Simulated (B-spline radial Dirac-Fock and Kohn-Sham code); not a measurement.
## Form factor and incoherent scattering function of Ac³⁹⁺

System: Ac³⁹⁺, 1s2 2s2 2p6 3s2 3p6 3d10 4s2 4p6 4d10 4f4.

Model: Dirac-Fock densities. Program: an atomic code on a B-spline grid. f₀ is the Fourier transform of the spherical electron density, S the Waller-Hartree incoherent function, and s = sin θ/λ. The electron scattering factor follows from the Mott-Bethe formula f_e = 0.023934 Å⁻¹·(Z − f₀)/s².

```
s (Å⁻¹)      f₀       S  f_e (Å)
      0  50.000   0.000        –
   0.05  49.938   0.047  373.960
    0.1  49.754   0.187   93.931
   0.15  49.450   0.419   42.071
    0.2  49.028   0.737   23.917
   0.25  48.494   1.137   15.512
    0.3  47.853   1.614   10.942
   0.35  47.113   2.159    8.184
    0.4  46.281   2.764    6.390
   0.45  45.365   3.423    5.157
    0.5  44.376   4.125    4.272
    0.6  42.213   5.630    3.111
    0.7  39.873   7.216    2.400
    0.8  37.436   8.831    1.928
    0.9  34.976  10.434    1.596
      1  32.561  11.997    1.351
    1.1  30.244  13.504    1.162
    1.2  28.070  14.950    1.013
    1.4  24.252  17.653    0.791
    1.6  21.201  20.131    0.634
    1.8  18.864  22.411    0.518
      2  17.103  24.502    0.430
    2.5  14.180  28.918    0.287
      3  12.014  32.267    0.205
    3.5  10.024  34.824    0.154
      4   8.289  36.856    0.121
      5   5.992  39.941    0.079
      6   4.901  42.182    0.056
```

f₀ starts at the number of electrons, 50, and has fallen to half at s ≈ 1.36 Å⁻¹. The sum of ⟨r²⟩ over the electrons is 3.346 bohr². For an ion f_e diverges as s goes to zero, because of the net charge.

Values without a named source are computed, but for edge energies of neutral atoms, which are taken from tables.
